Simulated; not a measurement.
Results of a calculation; reference values are marked as such.
Mt0.2+, configuration [Rn] 5f14 6d(up 5, down 1.8) 7s2 (fractional occupations, a model configuration). Level of theory: scalar-relativistic Kohn-Sham, PBE, spin-polarised, spherical densities, finite nucleus; Fermi nuclear charge, rms radius 6.02 fm (estimated from 0.836 A^(1/3) + 0.57 fm) (a radial shooting solver on a logarithmic mesh with Libxc functionals).

X-ray form factor f0, the Fourier transform of the density (f0(0) = 108.8):

sin(theta)/lambda (1/angstrom)  f0 (electrons)
0.05                                   107.388
0.1                                    103.664
0.15                                    98.706
0.2                                     93.409
0.25                                    88.238
0.3                                     83.356
0.4                                     74.554
0.5                                     66.977
0.6                                     60.526
0.8                                     50.438
1                                       43.135
1.25                                    36.529
1.5                                     31.525
2                                       23.698

Cost: the run behind this took 0.39 s of wall time on one thread (processor not recorded).
